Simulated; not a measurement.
Reaction (ligand exchange at a Cd–C bond): `[CH3][Cd][SH]` + dimethylamine → `C[N](C)[Cd][SH]` + CH₄

Calculated with an electronic-structure code (gas phase, PBE0-D4/def2-TZVP geometries, no zero-point term in ΔE). CCSD(T)/CBS is the MP2 limit (def2-TZVPP, def2-QZVPP) plus CCSD(T) − MP2 in def2-TZVPP, frozen cores. This one scheme is used for every species. DFT in def2-TZVPP. def2 core potentials past Kr. For Cd outer-core shells are correlated without core-valence functions, which leaves a few kJ/mol of doubt a bond. Each species was taken in one conformer, which may not be the lowest.

(1) Is it downhill or uphill in electronic energy at CCSD(T)/CBS, and by how much? (Estimate.)

(2) What do these levels give: PBE-D4, r2SCAN-D4, PBE0-D4, ωB97X-V, ωB97M-V, PBE, r2SCAN, HF/def2-TZVPP, SCS-MP2/def2-TZVPP, CCSD(T)/def2-TZVPP, SCS-MP2/def2-QZVPP, MP2/CBS(def2)? (Estimate.)

Largest T1 diagnostic among the species: 0.014.

Results:

(1) The program gave: Nearly level: ΔE = +0.4 kcal/mol.

(2) The program gave: PBE-D4 0.2, r2SCAN-D4 -0.1, PBE0-D4 1.2, ωB97X-V 0.5, ωB97M-V 1.2, PBE 1.2, r2SCAN 0.2, HF/def2-TZVPP 2.3, SCS-MP2/def2-TZVPP 0.1, CCSD(T)/def2-TZVPP 0.3, SCS-MP2/def2-QZVPP 0.1, MP2/CBS(def2) 0.2 kcal/mol.

From PBE to PBE0 (25 % exact exchange), in def2-TZVPP and without D4, ΔE moves by +0.9 kcal/mol. The D4 term adds −1.6 kcal/mol with B3LYP and −0.9 kcal/mol with PBE0; it sums over pairs of atoms, weighted by their polarisabilities, and B3LYP, whose exchange is more repulsive, gets the larger term.

B3LYP here is the variant with VWN-RPA as its local correlation; programs differ in this.

Wall times of runs on species here (5 to 12 atoms): PBE-D4/def2-TZVPP single point (4 runs), 0.3 to 3.3 s each on 2 threads, plus one NVIDIA H100 GPU for one of the runs; PBE0-D4/def2-TZVP vibrational analysis (3 runs), 1.7 s to 2.2 min each on 2 threads. The processor was AMD EPYC 7R13 (where recorded). Some hosts and some GPUs were shared, so the times are rough. The program was a development build.
